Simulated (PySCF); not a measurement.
Compound: trimethyl phosphate, C3H9O4P.
SMILES with atom numbers: `[CH3:1][O:2][P:3](=[O:4])([O:5][CH3:6])[O:7][CH3:8]` (hydrogens: H9, H10, H11 on C1; H12, H13, H14 on C6; H15, H16, H17 on C8)

Cartesian coordinates in Å at the PBE0-D3(BJ)/def2-SVP level; atoms count from 1:
```xyz
17
C3H9O4P angstrom
C      2.3114   -1.1208    0.1086
O      0.9618   -1.0298   -0.3179
P      0.0000    0.0551    0.3596
O      0.0968    0.1803    1.8297
O     -1.4314   -0.3557   -0.2248
C     -2.1540   -1.4156    0.3785
O      0.3344    1.3730   -0.4825
C     -0.1932    2.6202   -0.0624
H      2.9197   -0.3373   -0.3703
H      2.3822   -1.0209    1.2027
H      2.6863   -2.1061   -0.1967
H     -1.7725   -2.3883    0.0300
H     -3.2041   -1.3104    0.0764
H     -2.0798   -1.3650    1.4758
H     -0.1524    2.7124    1.0340
H      0.4195    3.4075   -0.5204
H     -1.2357    2.7299   -0.4003
```

Linear response at CAM-B3LYP/def2-SVPD (PySCF, frozen core in the response, non-relativistic).

Static isotropic polarisability: 73.18 au (10.84 Å³), principal values 64.0, 77.7, 77.9 au.

Q: What is the polarisability at 1064 nm and at the sodium D line?

A: 73.61 au at 1064 nm (+0.6 %), 74.61 au at 589.3 nm (+2.0 %). The rise at 589.3 nm is 3.32 times that at 1064 nm; a pure ω² law gives 3.26. The lowest singlet lies at 153 nm, shorter than both wavelengths.

Q: What is the isotropic C6 coefficient between two such molecules, C6 = (3/π)∫α(iω)² dω?

A: 2564 au (Eh·bohr⁶) by a ten-point quadrature over imaginary frequencies, which is 1530 eV·Å⁶ or 148 J·nm⁶/mol.

Q: Which effective excitation energy ω̄ makes London's formula C6 = (3/4)α²ω̄ exact here?

A: ω̄ = 4·C6/(3α²) = 0.638 Eh = 17.4 eV. A one-pole form α(ω) = α/(1 − ω²/ω̄²) fitted to the 1064 nm value gives 15.3 eV.

Q: What does −C6/R⁶ come to at R = 10 Å between centres?

A: -150 J/mol. This is the leading, orientation-averaged term; C8 and higher terms are left out.

Q: What n − 1 at the D line would an ideal gas of it have at 273.15 K and 1 atm (2.6868 × 10¹⁹ cm⁻³), by n − 1 = 2π·N·α′?

A: 18.66 × 10⁻⁴, a formal value whether or not that pressure can be reached.

Q: How many electrons N does the Slater–Kirkwood formula C6 = (3/4)·√N·α^(3/2) need to give this C6?

A: N = (4·C6/3)²/α³ = 29.8; the species has 74 electrons in all.

Q: What molar refraction at the D line follows from R = (4π/3)·N_A·α′, with α′ the polarisability volume?

A: α′ = 11.06 Å³ gives R = 27.89 cm³/mol, for isolated, non-vibrating species.

Q: The lowest 6 singlets have (eV, f): 8.11, 0.041; 8.12, 0.042; 8.62, 0.001; 8.86, 0.006; 8.86, 0.006; 9.12, 0.014. What share of the static polarisability do they carry in the sum over states α = Σ f/ω²?

A: 1.18 au, 1.6 % of α; the largest term, 0.47 au, is that of the state at 8.12 eV. Their oscillator strengths add up to 0.11. Higher states carry the rest.

Q: What three-body coefficient follows from the one-pole estimate C9 = (3/4)·α·C6?

A: 141000 au. This is an estimate from the two numbers above, not a computed integral.

On one thread of an Arm Neoverse V1, on a shared host, this took 1.8 min. This is the whole response run at CAM-B3LYP/def2-SVPD, SCF included.

One conformer stands for the species.
